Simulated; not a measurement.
Consider the redistribution: `C[S][GeH2][SiH3]` + `N[SiH]([SiH3])Cl` → `N[SiH]([SiH3])[SiH3]` + `C[S][GeH2][Cl]`.

Isolated molecules relaxed with PBE0-D4/def2-TZVP; ΔE leaves out vibrations. CCSD(T)/CBS adds triple-zeta CCSD(T) − MP2 to the extrapolated MP2 energy (def2 sets, frozen cores). DFT in def2-TZVPP. For Ge outer-core shells are correlated without core-valence functions, which leaves a few kJ/mol of doubt a bond. Scalar relativity is left out up to krypton. Each species was taken in one conformer, which may not be the lowest.

`C[S][GeH2][SiH3]`:

Z-matrix (Å, degrees):
```
C
S 1 1.813
H 1 1.090 2 111.7
H 1 1.090 2 106.6 3 -118.5
H 1 1.090 2 111.2 3 123.1
Ge 2 2.222 1 99.5 3 -61.9
Si 6 2.384 2 109.9 1 66.9
H 6 1.544 2 108.7 1 -55.3
H 6 1.537 2 105.4 1 -172.4
H 7 1.485 6 109.4 2 66.2
H 7 1.488 6 110.9 2 -173.1
H 7 1.487 6 109.6 2 -53.3
```

`N[SiH]([SiH3])Cl`:

```xyz
10

N    -0.207    1.765    0.190
Si    0.324    0.240    0.738
Si   -0.411   -1.416   -0.737
Cl    2.394    0.034    0.854
H    -0.089    2.031   -0.774
H    -0.159    2.569    0.797
H    -0.157    0.085    2.132
H     0.188   -2.727   -0.377
H     0.011   -1.051   -2.117
H    -1.894   -1.528   -0.705
```

`N[SiH]([SiH3])[SiH3]`:

Z-matrix (Å, degrees):
```
Si
Si 1 2.340
Si 1 2.340 2 110.2
N 1 1.729 2 108.5 3 118.6
H 1 1.500 2 107.2 3 -116.3
H 2 1.489 1 109.8 3 67.8
H 2 1.488 1 111.0 3 -52.4
H 2 1.491 1 110.8 3 -172.6
H 3 1.488 1 111.0 2 52.3
H 3 1.489 1 109.8 2 -67.9
H 3 1.491 1 110.8 2 172.5
H 4 1.008 1 119.6 2 48.9
H 4 1.008 1 119.7 2 -168.8
```

`C[S][GeH2][Cl]`:

Cartesian coordinates in Å:
```
C -0.902 1.265 0.028
S -0.890 -0.189 -1.058
Ge 0.870 -1.217 -0.247
Cl 0.518 -1.753 1.820
H -1.027 0.969 1.069
H 0.008 1.854 -0.089
H -1.756 1.869 -0.276
H 1.086 -2.508 -1.039
H 2.093 -0.291 -0.209
```

```csv
level,ΔE (kcal/mol)
B2PLYP,11.9
PBE,10.9
HF/def2-TZVPP,11.1
SCS-MP2/def2-TZVPP,12.0
```

Q: What does CCSD(T)/CBS give? (An estimate is asked.)

A: The calculation gave: +12.6 kcal/mol. The listed levels differ from it by -0.7, -1.7, -1.5, -0.6 kcal/mol.

Largest T1 diagnostic among the species: 0.013.

CCSD(T)/CBS has its own doubt, a few kJ/mol and more with outer-core shells, so smaller differences from it don't rank the levels.

Wall-clock times of runs on species here (9 to 13 atoms): PBE0-D4/def2-TZVPP single point (4 runs), 1.4 to 5.5 s each; PBE0-D4/def2-TZVP relaxation (4 runs), 10 to 60 s each; PBE0-D4/def2-TZVP vibrational analysis (3 runs), 63 s to 3.4 min each; CCSD(T)/def2-TZVPP single point (4 runs), 39 s to 3 min each. They ran on 2 to 4 threads of AMD EPYC 9R45 or Intel Xeon at 2.8 GHz (where recorded). Some hosts were shared, and the program was a development build.
